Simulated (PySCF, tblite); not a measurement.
Isomers of C4H11NOSi. Calculated harmonic vibrations of the isolated species, GFN2-xTB (tblite), most abundant isotopes, no scaling. Errors from tens to a few hundred cm⁻¹ against measured bands are possible. Modes of hydrogen on silicon can be 10 to 20 % off. One conformer each.

Electronic energies: PBE0/pcSseg-1 single points on the GFN2-xTB geometries (PySCF, gas phase).

```
             SMILES  electronic energy, lowest = 0 (kJ/mol)
     O[Si@H]1CCCNC1                                     0.0
C=N[SiH2][C@H](C)CO                                   157.9
     CO[SiH2]NC1CC1                                    88.8
 C=C[Si@@H](O)N(C)C                                    34.0
      C=CCN[SiH2]OC                                    99.4
CO[C@@H]1CCN[SiH2]1                                   132.8
```

How do GFN2-xTB zero-point energies change the relative energies?

```json
{"SMILES": "O[Si@H]1CCCNC1", "ZPE (kJ/mol)": "392.9", "of it from modes above 1550 cm⁻¹": "197.0", "electronic (kJ/mol)": "0.0", "with ZPE, lowest = 0 (kJ/mol)": "0.0", "lowest mode (cm⁻¹)": "83", "rings": "1"}
{"SMILES": "C=C[Si@@H](O)N(C)C", "ZPE (kJ/mol)": "379.3", "of it from modes above 1550 cm⁻¹": "206.6", "electronic (kJ/mol)": "34.0", "with ZPE, lowest = 0 (kJ/mol)": "20.4", "lowest mode (cm⁻¹)": "18i", "rings": "0"}
{"SMILES": "CO[SiH2]NC1CC1", "ZPE (kJ/mol)": "379.5", "of it from modes above 1550 cm⁻¹": "192.1", "electronic (kJ/mol)": "88.8", "with ZPE, lowest = 0 (kJ/mol)": "75.3", "lowest mode (cm⁻¹)": "41", "rings": "1"}
{"SMILES": "C=CCN[SiH2]OC", "ZPE (kJ/mol)": "374.6", "of it from modes above 1550 cm⁻¹": "200.3", "electronic (kJ/mol)": "99.4", "with ZPE, lowest = 0 (kJ/mol)": "81.1", "lowest mode (cm⁻¹)": "15", "rings": "0"}
{"SMILES": "CO[C@@H]1CCN[SiH2]1", "ZPE (kJ/mol)": "383.0", "of it from modes above 1550 cm⁻¹": "187.7", "electronic (kJ/mol)": "132.8", "with ZPE, lowest = 0 (kJ/mol)": "122.8", "lowest mode (cm⁻¹)": "85", "rings": "1"}
{"SMILES": "C=N[SiH2][C@H](C)CO", "ZPE (kJ/mol)": "374.9", "of it from modes above 1550 cm⁻¹": "199.2", "electronic (kJ/mol)": "157.9", "with ZPE, lowest = 0 (kJ/mol)": "139.9", "lowest mode (cm⁻¹)": "51", "rings": "0"}
```

The zero-point energies span 18.3 kJ/mol, from `C=CCN[SiH2]OC` to `O[Si@H]1CCCNC1`. Slightly imaginary modes are left out of the zero-point energy: `C=C[Si@@H](O)N(C)C` 18.2i cm⁻¹. The order is unchanged.

And how do the electronic energies of GFN2-xTB itself compare?

`O[Si@H]1CCCNC1` 16.7; `C=C[Si@@H](O)N(C)C` 48.6; `CO[SiH2]NC1CC1` 0.0; `C=CCN[SiH2]OC` 25.6; `CO[C@@H]1CCN[SiH2]1` 80.5; `C=N[SiH2][C@H](C)CO` 176.0 kJ/mol, lowest = 0. Against the energies above, taken from the same isomer `O[Si@H]1CCCNC1`, the largest difference is 105.5 kJ/mol.

What do entropy and thermal enthalpy add at 298.15 K and 1 bar (rigid rotor, harmonic oscillator, one conformer each)?

| SMILES | point group | symmetry number | S (J/(mol K)) | H − H(0) (kJ/mol) | ZPE + H − H(0) − TS (kJ/mol) |
| --- | --- | --- | --- | --- | --- |
| O[Si@H]1CCCNC1 | C1 | 1 | 365.9 | 24.19 | 308.0 |
| CO[SiH2]NC1CC1 | C1 | 1 | 410.7 | 28.06 | 285.1 |
| CO[C@@H]1CCN[SiH2]1 | C1 | 1 | 376.5 | 25.35 | 296.1 |
| C=N[SiH2][C@H](C)CO | C1 | 1 | 402.3 | 28.56 | 283.5 |

Not tabulated: `C=C[Si@@H](O)N(C)C` (lowest mode only 18i cm⁻¹); `C=CCN[SiH2]OC` (lowest mode only 15 cm⁻¹).

Wall-clock times with 18 atoms in the input: PBE0/pcSseg-1 NMR shielding in PySCF (6 runs), 29 to 53 s each. They ran on one thread of Arm Neoverse N1 or Arm Neoverse V1. The hosts were shared with other jobs, which can slow a run.
